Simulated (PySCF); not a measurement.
## Po⁷³⁺: ionisation energy

Po⁷³⁺ [Ne] 3s1 (2S) → Po⁷⁴⁺ [Ne] (1S), as a difference of total energies. All numbers are calculated (PySCF 2.14, scalar relativity by spin-free X2C-1e, in an even-tempered Gaussian basis (17 s from 24 bohr⁻², ratio 2.5; 12 p from 31 bohr⁻², ratio 2.5; 4 d from 110 bohr⁻², ratio 2.7; 4 f from 170 bohr⁻², ratio 2.7)). Correlated levels: outer shells: 1s2 frozen; virtual orbitals above 40 to 60 times the deepest correlated orbital energy dropped. The calculations carry no spin-orbit coupling.

```csv
method,ionisation energy (eV)
UHF,9716.2
LDA,9720.1
PBE,9727.2
PBE0,9724.5
r2SCAN,9714.9
B3LYP,9724.8
B2PLYP,9722.0
MP2 (outer shells),9717.0
SCS-MP2 (outer shells),9716.9
```

Breit and QED terms and the two-electron picture change are absent.

For comparison: 9710 ± 90 eV (theoretical estimate listed by NIST; NIST Atomic Spectra Database, ionization energies).
